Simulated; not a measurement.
Reactions of `[AlH2][C]1(Cl)C[SiH2]1`.

Program: an electronic-structure code. Geometries: PBE0-D4/def2-TZVP. ΔE: electronic, gas phase. CCSD(T)/CBS is the MP2 limit (def2-TZVPP, def2-QZVPP) plus CCSD(T) − MP2 in def2-TZVPP, frozen cores. This one scheme is used for every species, atoms too. Double bonds are as drawn, so ΔE can hold a change between cis and trans. DFT in def2-TZVPP. Open shells (•) are unrestricted, without spin–orbit coupling. Spin–orbit coupling would lower the free atoms: a little for Al, C, Cl, Si. Each species was taken in one conformer, which may not be the lowest. Close contacts that the SMILES don't draw, and that count in the energies: Cl···Al 2.46 Å in `[AlH2][C]1(Cl)C[SiH2]1`; Al···F 2.00 Å in `FC[S][AlH2]`.

```csv
reaction,MP2/CBS(def2) (kJ/mol),HF/CBS(def2) (kJ/mol),PBE-D4 (kJ/mol),CCSD(T)/CBS(def2) (kJ/mol)
`[AlH2][C]1(Cl)C[SiH2]1` + H₂ → `[AlH2][CH]1C[SiH2]1` + HCl,-90,-118,-84,-95
`[AlH2][C]1(Cl)C[SiH2]1` + `C[SiH2]BN` → `C[SiH2][B](N)[AlH2]` + `ClC1C[SiH2]1`,60,47,48,52
`[AlH2][C]1(Cl)C[SiH2]1` + `C=C[SiH2]O` → `C=[C]([AlH2])[SiH2]O` + `ClC1C[SiH2]1`,5,-9,10,5
`[AlH2][C]1(Cl)C[SiH2]1` + `C/C=C/N` → `C/C=C\[NH][AlH2]` + `ClC1C[SiH2]1`,-86,-99,-75,-85
`[AlH2][C]1(Cl)C[SiH2]1` + `[SiH3]B([SiH3])[SiH3]` → `[AlH2][B]([SiH3])[SiH3]` + `[SiH3]C1(Cl)C[SiH2]1`,9,2,18,9
`[AlH2][C]1(Cl)C[SiH2]1` + HCl → `ClC1(Cl)C[SiH2]1` + `[AlH3]`,94,82,94,95
`[AlH2][C]1(Cl)C[SiH2]1` → `[Cl][Al]1[CH2]C[SiH2]1`,-286,-298,-283,-288
`[AlH2][C]1(Cl)C[SiH2]1` → Al• + 2 C• + Cl• + 6 H• + Si•,3600,2593,3599,3550
`[AlH2][C]1(Cl)C[SiH2]1` + `FCS` → `FC[S][AlH2]` + `ClC1C[SiH2]1`,-104,-111,-88,-102
`[AlH2][C]1(Cl)C[SiH2]1` → `C=[CH][AlH][SiH2]Cl`,-172,-235,-169,-187
```

Largest T1 diagnostic: 0.018, for Al•.

Wall times of runs on species here (2 to 14 atoms): CCSD(T)/def2-QZVPP single point (3 runs), 0.15 to 4.9 s each on 2 threads; PBE0-D4/def2-TZVPP single point (20 runs), 0.05 to 5.5 s each on 2 to 4 threads; PBE0-D4/def2-TZVP relaxation (20 runs), 0.15 s to 2.8 min each on 2 to 4 threads; PBE0-D4/def2-TZVP vibrational analysis (13 runs), 0.15 s to 4 min each on 2 to 4 threads. They ran on various AMD EPYC, Arm Neoverse and Intel Xeon processors (where recorded). Some hosts were shared, so the times are rough. The program was a development build.
